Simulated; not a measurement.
The numbers below are computed, except where a source is named.
Problem. Am3+, 92 electrons, occupied as [Rn] 5f6 (the NIST ground configuration). Code: a radial shooting solver on a logarithmic mesh with Libxc functionals. Model: Dirac Kohn-Sham, LDA (Slater exchange, Perdew-Wang correlation), spin-unpolarised, spherical densities, finite nucleus; open shells fill j = l - 1/2 first; Fermi nuclear charge, rms radius 5.9048 fm. Some entries of the table are withheld. Estimate them.

| orbital | occ. | eigenvalue (eV) | r(max) (bohr) |
|---|---|---|---|
| 1s1/2 | 2 | -125013.9 | 0.007671 |
| 2s1/2 | 2 | -23660.72 | 0.04625 |
| 2p1/2 | 2 | -22877.43 | 0.03266 |
| 2p3/2 | 4 | -18388.02 | 0.04200 |
| 3s1/2 | 2 | -6053.785 | 0.1308 |
| 3p1/2 | 2 | -5689.193 | 0.1207 |
| 3p3/2 | 4 | -4646.251 | 0.1392 |
| 3d3/2 | 4 | (1) | 0.1067 |
| 3d5/2 | 6 | (2) | 0.1115 |
| 4s1/2 | 2 | -1589.656 | 0.2904 |
| 4p1/2 | 2 | -1422.382 | 0.2858 |
| 4p3/2 | 4 | -1145.792 | 0.3214 |
| 4d3/2 | 4 | -877.7017 | 0.3085 |
| 4d5/2 | 6 | -827.3462 | 0.3186 |
| 4f5/2 | 6 | -474.1077 | 0.2685 |
| 4f7/2 | 8 | -460.6198 | 0.2729 |
| 5s1/2 | 2 | -378.4750 | 0.5977 |
| 5p1/2 | 2 | -311.5055 | (3) |
| 5p3/2 | 4 | -243.0146 | (4) |
| 5d3/2 | 4 | -144.3442 | (5) |
| 5d5/2 | 6 | -134.1327 | (6) |
| 6s1/2 | 2 | -77.2708 | 1.262 |
| 6p1/2 | 2 | -57.3934 | (7) |
| 6p3/2 | 4 | -45.9706 | (8) |
| 5f5/2 | 6 | (9) | 0.9425 |
| 5f7/2 | 0 | (10) | 0.9612 |

Solution. 
(1) 3d3/2 eigenvalue (eV): -4061.698
(2) 3d5/2 eigenvalue (eV): -3853.742
(3) 5p1/2 r(max) (bohr): 0.6124
(4) 5p3/2 r(max) (bohr): 0.6853
(5) 5d3/2 r(max) (bohr): 0.7342
(6) 5d5/2 r(max) (bohr): 0.7578
(7) 6p1/2 r(max) (bohr): 1.369
(8) 6p3/2 r(max) (bohr): 1.566
(9) 5f5/2 eigenvalue (eV): -29.9266
(10) 5f7/2 eigenvalue (eV): -28.6580

The run behind this took 0.27 s of wall time on one thread of Intel Xeon Platinum 8259CL. The host was shared with other jobs, which can slow a run.
